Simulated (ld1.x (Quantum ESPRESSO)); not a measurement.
## PBE ultrasoft dataset for zinc, scalar-relativistic all-electron reference.

The input file (ld1.x (Quantum ESPRESSO) 7.5):

```
&input
   title='Zn', zed=30., rel=1, dft='PBE', iswitch=3,
   config='[Ar] 3d10 4s1.5 4p0.5',
   nld=3, rlderiv=1.65, eminld=-12.0, emaxld=5.0, deld=0.04
 /
 &inputp
   pseudotype=3, tm=.true., lloc=-1, rcloc=1.15,
   nlcc=.true., new_core_ps=.true., rcore=0.85,
   file_pseudopw='Zn.UPF', file_wfcaegen='ae.wfc', file_wfcncgen='nc.wfc', file_beta='beta', file_chi='chi', file_wfcusgen='us.wfc'
 /
6
3S  1  0   2.00   0.00  0.90  1.05  0.0
4S  2  0   1.50   0.00  0.90  1.05  0.0
3P  2  1   6.00   0.00  1.05  1.45  0.0
4P  3  1   0.50   0.00  1.05  1.45  0.0
3D  3  2  10.00   0.00  1.40  1.50  0.0
3D  3  2   0.00   2.70  1.40  1.50  0.0
 &test
   configts(1)='3s2 3p6 3d10 4s1.5 4p0.5'
 /
```

Command:

```bash
ld1.x < Zn.in > Zn.out
```

The program printed (shortened: banner, matrices, multipoles, cross overlaps and the repeated all-electron block are left out):

```
Program LD1 v.7.5
     --------------------------- All-electron run ----------------------------

     Zn
     scalar relativistic calculation

     atomic number is 30.00
     dft =PBE   lsd =0 sic =0 latt =0  beta=0.20 tr2=1.0E-14
     Exchange-correlation= PBE
                           (   1   4   3   4   0   0   0)
     mesh =1201 r(mesh) =  99.36527 a.u. xmin = -7.00 dx = 0.01250
     1 Ry =  13.60569312 eV, c = 137.03599908

     n l     nl                  e(Ry)          e(Ha)          e(eV)
     1 0     1S 1( 2.00)      -700.2169      -350.1084     -9526.9357
     2 0     2S 1( 2.00)       -85.2194       -42.6097     -1159.4690
     2 1     2P 1( 6.00)       -73.8786       -36.9393     -1005.1692
     3 0     3S 1( 2.00)        -9.5861        -4.7930      -130.4254
     3 1     3P 1( 6.00)        -6.2179        -3.1090       -84.5992
     3 2     3D 1(10.00)        -0.8316        -0.4158       -11.3141
     4 0     4S 1( 1.50)        -0.4963        -0.2481        -6.7518
     4 1     4P 1( 0.50)        -0.1219        -0.0610        -1.6590

     final scf error:  6.7E-15 reached in  32 iterations

     Etot =   -3591.858122 Ry,   -1795.929061 Ha,  -48869.719346 eV

     Ekin =    3649.047975 Ry,    1824.523988 Ha,   49647.826942 eV
     Encl =   -8652.913473 Ry,   -4326.456737 Ha, -117728.885338 eV
     Eh   =    1554.959822 Ry,     777.479911 Ha,   21156.306152 eV
     Exc  =    -142.952445 Ry,     -71.476223 Ha,   -1944.967103 eV

     normalization and overlap integrals

     s(1S/1S) =  1.000000  <r> =   0.0503  <r2> =    0.0034  r(max) =   0.0329
     s(2S/2S) =  1.000000  <r> =   0.2262  <r2> =    0.0604  r(max) =   0.1894
     s(2P/2P) =  1.000000  <r> =   0.1983  <r2> =    0.0482  r(max) =   0.1513
     s(3S/3S) =  1.000000  <r> =   0.6811  <r2> =    0.5362  r(max) =   0.5908
     s(3P/3P) =  1.000000  <r> =   0.7134  <r2> =    0.6016  r(max) =   0.5908
     s(3D/3D) =  1.000000  <r> =   0.9072  <r2> =    1.1162  r(max) =   0.5691
     s(4S/4S) =  1.000000  <r> =   2.6037  <r2> =    7.9539  r(max) =   2.0623
     s(4P/4P) =  1.000000  <r> =   4.1376  <r2> =   21.0521  r(max) =   2.9633

     ------------------------ End of All-electron run ------------------------

     --------------------- Generating US pseudopotential ---------------------

      Generating local potential from pseudized AE potential:
      Matching radius rcloc =   1.1500

      Local pseudo, rcloc= 1.160 Estimated cut-off energy=    18.47 Ry

      Computing core charge for nlcc:

       r > 0.86 : true rho core
      Core charge pseudized with two Bessel functions
      Integrated core pseudo-charge :   0.05

      Wfc   3S  rcut= 0.904  Using Troullier-Martins method
      Wfc-us  3S rcutus= 1.050  Estimated cut-off energy=    48.21 Ry

      Wfc   4S  rcut= 0.904  Using Troullier-Martins method
      Wfc-us  4S rcutus= 1.050  Estimated cut-off energy=    96.19 Ry

      Wfc   3P  rcut= 1.050  Using Troullier-Martins method
      Wfc-us  3P rcutus= 1.453  Estimated cut-off energy=    41.17 Ry

      Wfc   4P  rcut= 1.050  Using Troullier-Martins method
      Wfc-us  4P rcutus= 1.453  Estimated cut-off energy=    78.10 Ry

      Wfc   3D  rcut= 1.417  Using Troullier-Martins method
      Wfc-us  3D rcutus= 1.490  Estimated cut-off energy=    52.82 Ry

      Wfc   3D  rcut= 1.417  Using Troullier-Martins method
      Wfc-us  3D rcutus= 1.490  Estimated cut-off energy=    44.61 Ry

     ------------------- End of pseudopotential generation -------------------

     Computing logarithmic derivative in   1.65711
     Computing logarithmic derivative in   1.65711
     Computing the partial wave expansion
     R is outside the sphere for l=    0 j= 0.00
     R is outside the sphere for l=    0 j= 0.00
     R is outside the sphere for l=    1 j= 0.00
     R is outside the sphere for l=    1 j= 0.00
     R is outside the sphere for l=    2 j= 0.00
     R is outside the sphere for l=    2 j= 0.00

     ---------------------- Testing the pseudopotential ----------------------

     Zn
     scalar relativistic calculation

     atomic number is 30.00   valence charge is 20.00
     dft =PBE   lsd =0 sic =0 latt =0  beta=0.20 tr2=1.0E-14
     mesh =1201 r(mesh) =  99.36527 xmin = -7.00 dx = 0.01250

     n l     nl             e AE (Ry)        e PS (Ry)    De AE-PS (Ry)
     1 0     3S   1( 2.00)       -9.58609       -9.75266        0.16657  !
     2 1     3P   1( 6.00)       -6.21793       -6.38195        0.16402  !
     3 2     3D   1(10.00)       -0.83157       -0.98007        0.14850  !
     2 0     4S   1( 1.50)       -0.49625       -0.41891       -0.07734  !
     3 1     4P   1( 0.50)       -0.12194       -0.12114       -0.00080

     eps = 6.4E-15  iter = 45

     Etot =   -3591.858122 Ry,   -1795.929061 Ha,  -48869.719346 eV
     Etotps =  -441.039777 Ry,    -220.519888 Ha,   -6000.651856 eV

     Ekin =      72.558804 Ry,      36.279402 Ha,     987.212827 eV
     Encl =    -930.521826 Ry,    -465.260913 Ha,  -12660.394409 eV
     Ehrt =     384.912472 Ry,     192.456236 Ha,    5237.000979 eV
     Ecxc =     -40.638319 Ry,     -20.319160 Ha,    -552.912499 eV
     (Ecc =      -0.037345 Ry,      -0.018672 Ha,      -0.508104 eV)
     Epseu=      72.649092 Ry,      36.324546 Ha,     988.441246 eV

     ---------------------- End of pseudopotential test ----------------------
```

A Bessel basis up to 400 Ry misses an occupied level by 3.20 Ry, so cutoffs and ghosts were not judged. Its overlap operator is not positive definite in a basis up to 400 Ry (lowest eigenvalue p -0.11), so the file is unfit for use: the generalised eigenproblem breaks down once the basis is large enough, and its test numbers describe a broken file. The potential misses its own reference levels by up to 2.3 eV, so it is not fit for use.

Generation and configuration tests took about 3.8 s on one core of a shared server CPU.

Transferability test of the new file with ld1.x, input:

```
&input
   title='Zn', zed=30., rel=1, dft='PBE', iswitch=2,
   config='[Ar] 3d10 4s1.5 4p0.5'
 /
 &test
   file_pseudo='Zn.UPF', nconf=8,
   configts(1)='3s2 3p6 3d10 4s1.5 4p0.5',
   configts(2)='3s2 3p6 3d10 4s2 4p0',
   configts(3)='3s2 3p6 3d10 4s1 4p0',
   configts(4)='3s2 3p6 3d10 4s0 4p0',
   configts(5)='3s2 3p6 3d10 4s0 4p1',
   configts(6)='3s2 3p6 3d9 4s0 4p0',
   configts(7)='3s2 3p5 3d10 4s2 4p0',
   configts(8)='3s2 3p6 3d10 4s1.5 4p0'
 /
```

```bash
ld1.x < Zn.test.in > Zn.test.out
```

Pseudopotential blocks of its output, shortened (energy terms left out):

```
     ---------------------- Testing the pseudopotential ----------------------

     n l     nl             e AE (Ry)        e PS (Ry)    De AE-PS (Ry)
     1 0     3S   1( 2.00)       -9.58609       -9.75266        0.16657  !
     2 1     3P   1( 6.00)       -6.21793       -6.38195        0.16402  !
     3 2     3D   1(10.00)       -0.83157       -0.98007        0.14850  !
     2 0     4S   1( 1.50)       -0.49625       -0.41891       -0.07734  !
     3 1     4P   1( 0.50)       -0.12194       -0.12114       -0.00080

     eps = 6.4E-15  iter = 45

     Etot =   -3591.858122 Ry,   -1795.929061 Ha,  -48869.719346 eV
     Etotps =  -441.039777 Ry,    -220.519888 Ha,   -6000.651856 eV

     ---------------------- End of pseudopotential test ----------------------

          ---------------------- Testing the pseudopotential ----------------------

     n l     nl             e AE (Ry)        e PS (Ry)    De AE-PS (Ry)
     1 0     3S   1( 2.00)       -9.49837       -9.67034        0.17197  !
     2 1     3P   1( 6.00)       -6.12995       -6.30023        0.17029  !
     3 2     3D   1(10.00)       -0.74529       -0.90038        0.15509  !
     2 0     4S   1( 2.00)       -0.43941       -0.37398       -0.06543  !
     3 1     4P   1( 0.00)       -0.08200       -0.08706        0.00506  !

     eps = 4.4E-15  iter = 40

     Etot =   -3592.040867 Ry,   -1796.020433 Ha,  -48872.205716 eV
     Etotps =  -441.185906 Ry,    -220.592953 Ha,   -6002.640048 eV
     dEtot_ae =      -0.182745 Ry
     dEtot_ps =      -0.146129 Ry,   Delta E=      -0.036615 Ry

     ---------------------- End of pseudopotential test ----------------------

          ---------------------- Testing the pseudopotential ----------------------

     n l     nl             e AE (Ry)        e PS (Ry)    De AE-PS (Ry)
     1 0     3S   1( 2.00)      -10.20896      -10.31724        0.10829  !
     2 1     3P   1( 6.00)       -6.84159       -6.94657        0.10498  !
     3 2     3D   1(10.00)       -1.45234       -1.54296        0.09062  !
     2 0     4S   1( 1.00)       -1.02881       -0.88422       -0.14459  !
     3 1     4P   1( 0.00)       -0.57164       -0.51733       -0.05431  !

     eps = 6.7E-15  iter = 33

     Etot =   -3591.314101 Ry,   -1795.657050 Ha,  -48862.317563 eV
     Etotps =  -440.562325 Ry,    -220.281162 Ha,   -5994.155790 eV
     dEtot_ae =       0.544021 Ry
     dEtot_ps =       0.477452 Ry,   Delta E=       0.066569 Ry

     ---------------------- End of pseudopotential test ----------------------

          ---------------------- Testing the pseudopotential ----------------------

     n l     nl             e AE (Ry)        e PS (Ry)    De AE-PS (Ry)
     1 0     3S   1( 2.00)      -11.03312      -11.06684        0.03372  !
     2 1     3P   1( 6.00)       -7.66650       -7.69412        0.02762  !
     3 2     3D   1(10.00)       -2.26787       -2.28335        0.01548  !
     2 0     4S   1( 0.00)       -1.69262       -1.40215       -0.29047  !
     3 1     4P   1( 0.00)       -1.15083       -1.01207       -0.13876  !

     eps = 9.6E-15  iter =156

     Etot =   -3589.958585 Ry,   -1794.979293 Ha,  -48843.874834 eV
     Etotps =  -439.408950 Ry,    -219.704475 Ha,   -5978.463333 eV
     dEtot_ae =       1.899537 Ry
     dEtot_ps =       1.630826 Ry,   Delta E=       0.268710 Ry

     ---------------------- End of pseudopotential test ----------------------
```

The test run then stopped with an error in chargeps: “negative rho”.
